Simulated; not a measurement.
The numbers below are computed, except where a source is named.
All-electron atom: Og I in [Rn] 5f14 6d10 7s2 7p6 (a chosen configuration; the ground configuration is not known). Code: a radial shooting solver on a logarithmic mesh with Libxc functionals. Model: scalar-relativistic Kohn-Sham, r2SCAN, spin-unpolarised, spherical densities, finite nucleus; meta-GGA in the generalised Kohn-Sham scheme; Fermi nuclear charge, rms radius 6.14 fm (estimated from 0.836 A^(1/3) + 0.57 fm).

Unscreened Slater integrals over Kohn-Sham orbitals (eV).

\begin{tabular}{lr}
integral & value \\ \hline
F0(7p,7p) & 9.1555 \\
F2(7p,7p) & 4.9527 \\
F0(7p,7s) & 10.608 \\
G1(7p,7s) & 5.0097 \\
F0(7p,6d) & 11.235 \\
F2(7p,6d) & 3.8251 \\
G1(7p,6d) & 1.4522 \\
G3(7p,6d) & 1.2283 \\
F0(7p,6p) & 11.563 \\
F2(7p,6p) & 2.9119 \\
G0(7p,6p) & 0.43443 \\
G2(7p,6p) & 0.61245 \\
F0(7s,7s) & 13.586 \\
F0(7s,6d) & 15.346 \\
G2(7s,6d) & 4.9504 \\
F0(7s,6p) & 16.244 \\
G1(7s,6p) & 2.1511 \\
F0(6d,6d) & 18.843 \\
F2(6d,6d) & 10.170 \\
F4(6d,6d) & 6.9271 \\
F0(6d,6p) & 20.974 \\
F2(6d,6p) & 10.732 \\
G1(6d,6p) & 12.373 \\
G3(6d,6p) & 7.8777 \\
F0(6p,6p) & 24.373 \\
F2(6p,6p) & 13.385 \\
\end{tabular}

Cost: the calculation behind this took 0.24 s of wall time on one thread (processor not recorded).
